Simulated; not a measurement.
Results of a calculation; reference values are marked as such.
Hs X, configuration [Rn] 5f13. Code: a radial shooting solver on a logarithmic mesh with Libxc functionals. Model: scalar-relativistic Kohn-Sham, r2SCAN, spin-polarised, spherical densities, finite nucleus; open shells are filled with parallel spins first (spin-orbit coupling, left out, can overturn this in heavy ions); meta-GGA in the generalised Kohn-Sham scheme; Fermi nuclear charge, rms radius 5.97 fm (estimated from 0.836 A^(1/3) + 0.57 fm).

Normalised radial functions P(r) = r R(r), r in bohr:

```
   r/bohr * 6s down, o 6p up, + 6p down (the largest magnitude, 1.2, reaches the edge; | marks zero, & curves that meet)
0.0007122                             &  *
 0.001097                             &  *
 0.001676                             &   *
 0.002582                             |&  *
 0.003946                             |&  *
 0.006078                             | &*
 0.009287                             |* &
  0.01431                           * |   &
  0.02186                        *    |    &
  0.03367                        *    |   &
  0.05145                            &|*
  0.07925                      &      |       *
   0.1211                          &  |*
   0.1865                  *          |        &
    0.285                             |  &
   0.4391               &             |              *
   0.6709               *             | &
    1.033  *                          |                        &
    1.579                   *         |                &
    2.432                            *|  &
    3.717                             &
```

6s down: eigenvalue -232.24 eV, 5 radial nodes at r = 0.0111, 0.0479, 0.125, 0.271, 0.567 bohr, <r> = 1.00 bohr, 90 % of the charge inside 1.40 bohr. 6p up: eigenvalue -169.40 eV, 4 radial nodes at r = 0.0477, 0.135, 0.303, 0.655 bohr, <r> = 1.20 bohr, 90 % of the charge inside 1.68 bohr. 6p down: eigenvalue -168.97 eV, 4 radial nodes at r = 0.0477, 0.135, 0.303, 0.655 bohr, <r> = 1.20 bohr, 90 % of the charge inside 1.68 bohr.

Run time: the run behind this needed 0.4 s of wall time on one thread (processor not recorded).
